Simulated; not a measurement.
Species: Po83+. Configuration: 1s1. Calculated with a radial shooting solver on a logarithmic mesh with Libxc functionals: Dirac Kohn-Sham, LB94 model potential, spin-unpolarised, spherical densities, finite nucleus; Fermi nuclear charge, rms radius 5.5628 fm.

Normalised radial functions P(r) = r R(r) (large component), r in bohr:

```
   r/bohr * 1s1/2, o 2p1/2 (the largest magnitude, 6.68, reaches the edge; | marks zero, & curves that meet)
0.0006575 |o            *
0.0008699 |o               *
 0.001142 |o                   *
 0.001511 | o                      *
 0.001999 | o                           *
 0.002645 |  o                                *
   0.0035 |   o                                     *
  0.00463 |     o                                        *
 0.006127 |       o                                           *
 0.008106 |          o                                           *
  0.01073 |              o                                       *
  0.01419 |                  o                               *
  0.01863 |                        o                  *
  0.02465 |                             o  *
  0.03261 |                    *            o
  0.04315 |          *                      o
  0.05709 |   *                         o
  0.07554 |*                    o
  0.09995 *           o
   0.1322 *    o
    0.175 *o
```

1s1/2: eigenvalue -106781 eV, 0 radial nodes, <r> = 0.0154 bohr, 90 % of the charge inside 0.0282 bohr. 2p1/2 (empty): eigenvalue -27368 eV, 0 radial nodes, <r> = 0.0491 bohr, 90 % of the charge inside 0.0818 bohr.

Cost: the calculation behind this needed 0.02 s on one thread (processor not recorded).
